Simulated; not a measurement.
Values are calculated unless marked as measured or tabulated.
Species: Lr+. Configuration: [Rn] 5f14 7s2. Code: a radial shooting solver on a logarithmic mesh with Libxc functionals. Model: Dirac Kohn-Sham, PBE, spin-unpolarised, spherical densities, point nucleus.

X-ray form factor f0, the Fourier transform of the density (f0(0) = 102):

| sin(theta)/lambda (1/angstrom) | f0 (electrons) |
|---|---|
| 0.05 | 100.757 |
| 0.1 | 97.513 |
| 0.15 | 93.194 |
| 0.2 | 88.463 |
| 0.25 | 83.636 |
| 0.3 | 78.883 |
| 0.4 | 70.077 |
| 0.5 | 62.611 |
| 0.6 | 56.482 |
| 0.8 | 47.236 |
| 1 | 40.577 |
| 1.25 | 34.315 |
| 1.5 | 29.301 |
| 2 | 21.533 |

Cost: the calculation behind this took 0.25 s on one thread (processor not recorded).
